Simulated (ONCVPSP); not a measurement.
**Pseudopotential generation for K (Z = 19): ONCV, PBE, scalar-relativistic.**

* Element: K (Z = 19)
* Generator: ONCVPSP 4.0.1
* Type: optimised norm-conserving Vanderbilt (ONCV)
* Functional: PBE
* Relativity: scalar-relativistic
* Frozen core: [Ne]
* Valence charge: 9
* Reference configuration: 3s2 3p6 4s1
* Partial waves: 3s+4s: rc 2.35 bohr, ncon 4, nbas 7, qcut 6.3 1/bohr, 3 projectors, debl 3.2 Ha; 3p: rc 1.65 bohr, ncon 4, nbas 9, qcut 9.1 1/bohr, 1 projector; d scattering state at 0.21 Ha: rc 2.00 bohr, ncon 3, nbas 7, qcut 4.5 1/bohr, 2 projectors, debl 3.6 Ha
* Local potential: polynomial inside 1.05 bohr (lpopt 3, dvloc0 2 Ha)
* Core correction: Teter function, fcfact 5.5, rcfact 1.25

All-electron outer shells of the reference configuration (PBE, scalar-relativistic, ld1.x):

```csv
shell,level (eV),outermost node (bohr),outermost maximum (bohr)
2p,-280.12,–,0.26
3s,-35.34,0.48,1.08
3p,-18.81,0.45,1.15
4s,-2.32,1.59,4.18
```

Calculated quality:

- Cutoffs needed: 12 Ha and 24 Ha (the cutoffs (Ha) at which the residual kinetic energy of the hardest occupied pseudo-wave falls to 1 and 0.1 mHa per electron) The cutoffs count occupied waves only; projector 2 of the d channel, the hardest unoccupied one, needs 76 Ha at the loose tolerance.
- Ghost test: no bound ghost flagged; no localised positive-energy state flagged
- Largest excitation error: +18 meV (all-electron minus pseudo) for 3s2 3p5 4s1, out of 4 test configurations
- rms error of d²Exc/dni dnj: 2.07 mHa without and 0.93 mHa with the model core

Generation and tests took about 3.6 s on one core of a shared server CPU.
